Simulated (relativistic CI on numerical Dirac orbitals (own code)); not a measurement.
## Inner-shell lines of Rb⁹⁺

Computed by Dirac-Coulomb-Breit CI, orbitals from a KLI potential per configuration, model QED (radiative potential, 1s self-energy scaled to tabulated hydrogen-like ionisation energies), valence Slater integrals scaled by 0.9 (own radial code, finite nucleus).

CI space (outside the closed core 1s2 2s2 3s2 3p6 3d10): 2p⁶, 2p⁵4s, 2p⁵4d. Levels of other configurations are missing.

The table holds the strongest lines. The upper levels have an inner-shell vacancy. Auger decay, open to those above the ionisation limit, is not computed, and radiative decays to configurations outside the model are missing too. Absolute energies can be off by a few tenths of a per cent, so close lines can change order. LS names give the leading component, which can be well under half, for lower levels too. Brackets number the levels in order of energy.

```csv
E (eV),Upper,Lower,A (s⁻¹),gA (s⁻¹)
1803.71,2p⁵4s ¹P°1 [3],2p⁶ ¹S0 [1],5.47e+11,1.64e+12
1858.14,2p⁵4d ³P°1 [5],2p⁶ ¹S0 [1],6.71e+10,2.01e+11
1860.06,2p⁵4d ¹P°1 [11],2p⁶ ¹S0 [1],9.70e+12,2.91e+13
1863.46,2p⁵4s ³P°1 [13],2p⁶ ¹S0 [1],2.05e+10,6.16e+10
1919.14,2p⁵4d ³D°1 [17],2p⁶ ¹S0 [1],5.24e+12,1.57e+13
```

Timing: the calculation behind this took 0.13 s of wall time on one thread (processor not recorded).
